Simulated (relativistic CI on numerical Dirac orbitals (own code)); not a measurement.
Line list: Electric-dipole lines, Md41+

Computed by Dirac-Coulomb-Breit CI, orbitals from a KLI potential per configuration, QED by a radiative potential, unscaled Slater integrals (own radial code, finite nucleus).

CI space (outside the closed core [Kr]): 4d¹⁰4f¹⁴, 4d¹⁰4f¹³5s, 4d¹⁰4f¹²5s², 4d¹⁰4f¹³5p, 4d¹⁰4f¹²5s5p, 4d¹⁰4f¹³5d, 4d¹⁰4f¹²5p², 4d¹⁰4f¹²5s5d, 4d⁹4f¹⁴5s, 4d⁹4f¹³5s², 4d¹⁰4f¹²5p5d, 4d¹⁰4f¹³5f, 4d⁹4f¹³5s5p, 4d⁹4f¹⁴5p, 4d¹⁰4f¹³6s, 4d¹⁰4f¹²5d². Levels of other configurations are missing.

| λ vac (nm) | Lower | Upper | A (s⁻¹) | log gf | S velocity/length |
| --- | --- | --- | --- | --- | --- |
| 2.8589 | 4d¹⁰4f¹³5s ¹F°3 [3] | 4d⁹4f¹⁴5s ¹D2 [100] | 4.09e+12 | 0.40 | 0.93 |
| 2.8633 | 4d¹⁰4f¹³5s ³F°4 [2] | 4d⁹4f¹⁴5s ³D3 [99] | 3.92e+12 | 0.53 | 0.92 |
| 2.8635 | 4d¹⁰4f¹³5p ³G4 [7] | 4d⁹4f¹⁴5p ³F°3 [137] | 4.07e+12 | 0.54 | 0.87 |
| 4.4464 | 4d¹⁰4f¹³5p ³D3 [6] | 4d¹⁰4f¹³5d ³F°3 [35] | 1.51e+12 | 0.50 | 1.02 |
| 4.4795 | 4d¹⁰4f¹³5p ³G3 [8] | 4d¹⁰4f¹³5d ³H°4 [52] | 2.01e+12 | 0.74 | 1.02 |
| 4.4850 | 4d¹⁰4f¹³5p ³G4 [7] | 4d¹⁰4f¹³5d ³H°5 [34] | 2.01e+12 | 0.82 | 1.03 |
| 5.1752 | 4d¹⁰4f¹²5s² ¹I6 [26] | 4d¹⁰4f¹²5s5p ¹I°6 [192] | 1.73e+12 | 0.96 | 0.99 |
| 5.2075 | 4d¹⁰4f¹²5s² ³H6 [18] | 4d¹⁰4f¹²5s5p ³H°6 [133] | 1.64e+12 | 0.94 | 0.99 |
| 5.2078 | 4d¹⁰4f¹²5s² ³H5 [21] | 4d¹⁰4f¹²5s5p ³H°5 [173] | 1.46e+12 | 0.82 | 0.99 |
| 5.2272 | 4d¹⁰4f¹²5s² ³F4 [19] | 4d¹⁰4f¹²5s5p ³G°5 [136] | 1.39e+12 | 0.80 | 1.06 |
| 5.2531 | 4d¹⁰4f¹²5s² ³H5 [21] | 4d¹⁰4f¹²5s5p ³I°6 [167] | 1.59e+12 | 0.93 | 1.08 |
| 5.2566 | 4d¹⁰4f¹²5s² ¹I6 [26] | 4d¹⁰4f¹²5s5p ¹K°7 [188] | 1.54e+12 | 0.98 | 1.09 |
| 5.2596 | 4d¹⁰4f¹²5s² ³H6 [18] | 4d¹⁰4f¹²5s5p ³I°7 [131] | 1.58e+12 | 0.99 | 1.08 |
| 5.3100 | 4d¹⁰4f¹³5s ³F°4 [2] | 4d¹⁰4f¹³5p ³F4 [13] | 6.89e+11 | 0.42 | 0.96 |
| 5.3772 | 4d¹⁰4f¹³5s ¹F°3 [3] | 4d¹⁰4f¹³5p ¹F3 [12] | 8.57e+11 | 0.41 | 0.96 |
| 5.3976 | 4d¹⁰4f¹³5s ³F°4 [2] | 4d¹⁰4f¹³5p ³G5 [10] | 1.11e+12 | 0.73 | 1.03 |
| 5.3986 | 4d¹⁰4f¹³5s ³F°3 [5] | 4d¹⁰4f¹³5p ³G4 [15] | 1.11e+12 | 0.64 | 1.03 |
| 5.4177 | 4d¹⁰4f¹³5s ¹F°3 [3] | 4d¹⁰4f¹³5p ¹D2 [11] | 1.04e+12 | 0.36 | 0.92 |
| 7.6808 | 4d¹⁰4f¹³5p ³G4 [15] | 4d¹⁰4f¹³5d ³H°5 [90] | 5.61e+11 | 0.74 | 1.00 |
| 7.6871 | 4d¹⁰4f¹³5p ³G5 [10] | 4d¹⁰4f¹³5d ³H°6 [60] | 5.61e+11 | 0.81 | 1.01 |

Terms are leading LS components. Brackets give the number of a level in order of energy, since labels repeat. The list gives strong lines, with weight on those to low levels, among the lowest 200 of 1948 levels, so that lines to higher ones, which can be the strongest, are missing. Levels whose partners in the same complex of configurations lie outside the list can be far off, and so can their lines. Rates are taken at the computed energies, electric ones in the length gauge. A velocity-to-length ratio far from 1 marks an uncertain rate.

At this charge energies of transitions that change n are usually good to better than 1 %, and those within a shell (Δn = 0) to a few per cent.

LS names give the leading component of a level, which can be under half, so a name can repeat, a term be missing and a line seem to break the LS rules.

Cost: the run behind this took 1.3 s of wall time on one thread (processor not recorded).
